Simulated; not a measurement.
Yb10+, 60 electrons, occupied as [Kr] 4d10 4f(5/2: 6, 7/2: 4) 5s2 5p(1/2: 2, 3/2: 0) (not the ground configuration). Method: Dirac Kohn-Sham, BLYP, spin-unpolarised, spherical densities, finite nucleus; Fermi nuclear charge, rms radius 5.3108 fm; computed with a radial shooting solver on a logarithmic mesh with Libxc functionals.

Unscreened Slater integrals over Kohn-Sham orbitals (hartree). Large and small components are both included. Empty in this configuration: 5p3/2.

F0(4f7/2,4f7/2): 1.4596
F2(4f7/2,4f7/2): 0.71862
F4(4f7/2,4f7/2): 0.45606
F6(4f7/2,4f7/2): 0.32960
F0(4f7/2,4f5/2): 1.4669
F2(4f7/2,4f5/2): 0.72193
F4(4f7/2,4f5/2): 0.45812
G2(4f7/2,4f5/2): 0.71952
G4(4f7/2,4f5/2): 0.45665
G6(4f7/2,4f5/2): 0.33004
F0(4f7/2,5p1/2): 0.94597
G4(4f7/2,5p1/2): 0.12381
F0(4f7/2,5s1/2): 0.99222
G3(4f7/2,5s1/2): 0.15680
F0(4f7/2,5p3/2): 0.90680
F2(4f7/2,5p3/2): 0.30791
G2(4f7/2,5p3/2): 0.12680
G4(4f7/2,5p3/2): 0.10705
F0(4f5/2,4f5/2): 1.4742
F2(4f5/2,4f5/2): 0.72537
F4(4f5/2,4f5/2): 0.46027
F0(4f5/2,5p1/2): 0.94775
G2(4f5/2,5p1/2): 0.14727
F0(4f5/2,5s1/2): 0.99424
G3(4f5/2,5s1/2): 0.15412
F0(4f5/2,5p3/2): 0.90839
F2(4f5/2,5p3/2): 0.30571
G2(4f5/2,5p3/2): 0.12426
G4(4f5/2,5p3/2): 0.10521
F0(5p1/2,5p1/2): 0.79126
F0(5p1/2,5s1/2): 0.81463
G1(5p1/2,5s1/2): 0.56657
F0(5p1/2,5p3/2): 0.77022
G2(5p1/2,5p3/2): 0.41456
F0(5s1/2,5s1/2): 0.84093
F0(5s1/2,5p3/2): 0.79106
G1(5s1/2,5p3/2): 0.53087
F0(5p3/2,5p3/2): 0.75145
F2(5p3/2,5p3/2): 0.41028

The calculation behind this took 0.2 s (wall time) on one thread (processor not recorded).
